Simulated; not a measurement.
Am III, configuration [Rn] 5f7. Method: Dirac Kohn-Sham, relativistic LDA (MacDonald-Vosko exchange, VWN5 correlation), spin-unpolarised, spherical densities, finite nucleus; open shells fill j = l - 1/2 first; Fermi nuclear charge, rms radius 5.9048 fm; computed with a radial shooting solver on a logarithmic mesh with Libxc functionals.

Normalised radial functions P(r) = r R(r) (large component), r in bohr:

| r | 5d5/2 |
|---|---|
| 0.001482 | 0.0001 |
| 0.001993 | 0.0001 |
| 0.00268 | 0.0003 |
| 0.003603 | 0.0007 |
| 0.004844 | 0.0015 |
| 0.006512 | 0.0034 |
| 0.008755 | 0.0076 |
| 0.01177 | 0.0164 |
| 0.01583 | 0.0344 |
| 0.02128 | 0.0690 |
| 0.02838 | 0.1285 |
| 0.03816 | 0.2257 |
| 0.0513 | 0.3553 |
| 0.06897 | 0.4773 |
| 0.09273 | 0.4955 |
| 0.1247 | 0.2874 |
| 0.1676 | -0.1678 |
| 0.2254 | -0.6280 |
| 0.303 | -0.6510 |
| 0.4073 | -0.0298 |
| 0.5477 | 0.8413 |
| 0.7363 | 1.2742 |
| 0.9821 | 1.0538 |
| 1.32 | 0.5483 |
| 1.775 | 0.1809 |
| 2.387 | 0.0357 |
| 3.209 | 0.0037 |
| 4.314 | 0.0002 |
| 5.8 | 0.0000 |

5d5/2: eigenvalue -119.55 eV, 2 radial nodes at r = 0.152, 0.412 bohr, <r> = 0.839 bohr, 90 % of the charge inside 1.22 bohr.

The run behind this took 0.21 s of wall time on one thread (processor not recorded).
